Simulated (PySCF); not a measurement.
Mo(CS)(CO)5, C₆MoO₅S (singlet state).
SMILES: `[O+]#[C-]->[Mo](<-[C-]#[O+])(<-[C-]#[O+])(<-[C-]#[O+])(<-[C-]#[O+])<-[C-]#[S+]`

The closed-shell ground state was solved at several levels (PySCF, density fitting, gas phase). Isolated species at its PBE0-D3(BJ)/def2-SVP geometry, gas phase. Atoms past krypton carry effective core potentials; spin–orbit coupling is left out.

```
                             level  basis functions  HOMO (eV)  LUMO (eV)  gap (eV)  dipole (D)
wB97X-D/pcSseg-1 (def2-TZVP on Mo)              251      -8.57      -0.80      7.77        0.30
   PBE0/pcSseg-1 (def2-TZVP on Mo)              251      -7.10      -2.42      4.68        0.39
```

(1) What might CAM-B3LYP/def2-SVPD (296 basis functions) give for the same quantities?

(2) Over all these levels, which gives the widest orbital gap and which the narrowest?

(3) How far do the dipole and the HOMO energy spread over the levels?

Answers

(1) HOMO -8.01 eV, LUMO -1.43 eV, gap 6.58 eV, dipole 0.42 D.

(2) wB97X-D/pcSseg-1 (def2-TZVP on Mo) (range-separated hybrid) has the widest, 7.77 eV, and PBE0/pcSseg-1 (def2-TZVP on Mo) (global hybrid, 25 % exact exchange) the narrowest, 4.68 eV. The two share the basis. From the narrowest to the widest the HOMO moves by -1.47 eV and the LUMO by +1.62 eV.

(3) The dipole runs from 0.30 to 0.42 D (mean 0.37 D) and the HOMO from -8.57 to -7.10 eV.

Wall-clock times with 13 atoms in the input: wB97X-D/pcSseg-1 Mo:def2-TZVP NMR shielding, 84 s; PBE0/pcSseg-1 Mo:def2-TZVP NMR shielding, 88 s; TDDFT CAM-B3LYP/def2-SVPD, 9.3 min. They ran on one thread of Arm Neoverse V1. This isn't a like-for-like benchmark. The hosts were shared with other jobs, which can slow a run.
